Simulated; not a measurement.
C5H8CuFN2⁻, that is Cu(IMe)F with one electron more. The state is a doublet with charge -1. Geometry PBE-D4/def2-SVPD.

Cartesian coordinates in Å:
```
Cu 0.671 -0.808 -2.135
C 0.304 -0.323 -0.389
N 0.845 0.754 0.363
C 1.678 1.738 -0.271
C 0.069 0.999 1.491
C -0.881 0.014 1.565
N -0.691 -0.839 0.484
C -1.687 -1.750 -0.008
H 1.085 2.385 -0.972
H 2.170 2.373 0.492
H 2.445 1.221 -0.879
H 0.291 1.813 2.187
H -1.631 -0.180 2.338
H -1.188 -2.542 -0.600
H -2.240 -2.206 0.837
H -2.409 -1.233 -0.695
F 1.168 -1.414 -3.808
```

At PBE-D4/def2-SVP, PBE0-D4/def2-SVP the highest occupied level of the relaxed charge -1 doublet lies above zero (up to 3.31 eV). By energy differences it is unbound by 1.16 eV (each at its own geometry, against the charge 0 singlet, at PBE-D4/def2-SVP) and held by the finite basis.

Q: Estimate the α-spin orbital energies around the gap (eV) with PBE-D4/def2-SVP, PBE0-D4/def2-SVP.

A: 
```csv
orbital,PBE-D4/def2-SVP,PBE0-D4/def2-SVP
HOMO−5,0.31,-1.70
HOMO−4,0.32,-1.70
HOMO−3,0.43,-1.33
HOMO−2,0.49,-1.23
HOMO−1,0.53,-0.77
HOMO,3.31,2.41
LUMO,3.95,4.80
LUMO+1,4.08,4.95
LUMO+2,4.53,5.39
LUMO+3,4.75,5.63
LUMO+4,5.58,6.54
LUMO+5,5.59,6.55
β HOMO,0.70,-0.67
β LUMO,3.96,4.79
```

Wall-clock times with 17 atoms in the input: PBE-D4/def2-SVP single point, 7 s; PBE0-D4/def2-SVP single point, 12 s. They ran on 4 threads of Intel Xeon Platinum 8259CL. Launch command: `dft run in.yaml --threads 4 --pin off --events-out ev --progress --plain --max-ram 4787MiB`. This isn't a like-for-like benchmark. The hosts were shared, so the times are rough. The program was a development build.
